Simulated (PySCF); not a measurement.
A series of related molecules

Method used: TDDFT CAM-B3LYP/aug-cc-pVDZ excited states, vertical, gas phase in PySCF. Geometry: PBE0-D3(BJ)/def2-SVP.

Each molecule in one low-energy conformer. The parent is OB(O)c1ccccc1.

Problem. How does the largest two-photon cross section among the few lowest singlets (linear parallel light, single beam, Lorentzian half width 0.1 eV, states within 0.08 eV summed) change along this series?
- OB(O)c1ccccc1 (base)
- O=Cc1ccc(B(O)O)cc1 (H on C replaced by CHO)
- Cc1ccc(B(O)O)cc1 (H on C replaced by CH3)
- OB(O)c1ccc(F)cc1 (H on C replaced by F)

Solution. 
| molecule | S1 (eV) | f(S1) | largest σ (GM) | at photon λ (nm) |
| --- | --- | --- | --- | --- |
| OB(O)c1ccccc1 | 5.25 | 0.008 | 1.8 | 386 |
| O=Cc1ccc(B(O)O)cc1 | 3.80 | 0.000 | 0.9 | 484 |
| Cc1ccc(B(O)O)cc1 | 5.19 | 0.006 | 1.6 | 387 |
| OB(O)c1ccc(F)cc1 | 5.26 | 0.000 | 1.4 | 374 |

The largest two-photon cross section among the few lowest singlets (linear parallel light, single beam, Lorentzian half width 0.1 eV, states within 0.08 eV summed) is lowest for O=Cc1ccc(B(O)O)cc1 and highest for OB(O)c1ccccc1.

Time and hardware: 4 timed runs behind this (inputs of 16 to 19 atoms) needed 55 s to 2.8 min of wall time each, on one thread of AMD EPYC 9R45 or Arm Neoverse V2. The hosts were shared with other jobs, which can slow a run.
